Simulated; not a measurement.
Pb52+, 30 electrons, occupied as [Ar] 3d10 4s2.

All-electron calculation, Dirac Kohn-Sham, revPBE, spin-unpolarised, spherical densities, finite nucleus; Fermi nuclear charge, rms radius 5.5012 fm. Program: a radial shooting solver on a logarithmic mesh with Libxc functionals.

Energy parts (hartree):
part                       energy
total                 -18860.2675
kinetic                22217.8791
electron-nucleus      -44140.0102
Hartree                 3341.3414
exchange-correlation    -279.4778

Orbitals (lengths in bohr, moments of r in powers of bohr; r(max) is where P^2 peaks):
orbital,occ.,eigenvalue (hartree),r(max)
1s1/2,2,-3338.093,0.009844
2s1/2,2,-682.5352,0.05732
2p1/2,2,-660.3768,0.04193
2p3/2,4,-579.5413,0.04962
3s1/2,2,-238.3015,0.1599
3p1/2,2,-228.5250,0.1487
3p3/2,4,-209.6743,0.1637
3d3/2,4,-194.0195,0.1266
3d5/2,6,-189.9370,0.1307
4s1/2,2,-117.3522,0.3356

The highest occupied level is 4s1/2 at -3193.3 eV. The electron density at the nucleus is 2.745e+06 e/bohr^3. For comparison, the ionisation energy in NIST's Atomic Spectra Database is 3211 eV (theoretical). In exact Kohn-Sham theory the highest level is minus the ionisation energy, but local and semilocal functionals leave it too shallow, through self-interaction and a potential that decays too fast; potentials with the right tail come closer. The density falls to 0.001 e/bohr^3 at r = 0.81 bohr. Summed over all electrons, <r^2> = 0.8459 bohr^2, which gives a Langevin (diamagnetic) susceptibility term of -0.67 x 10^-6 cm^3/mol.

The calculation behind this needed 0.09 s of wall time on one thread (processor not recorded).
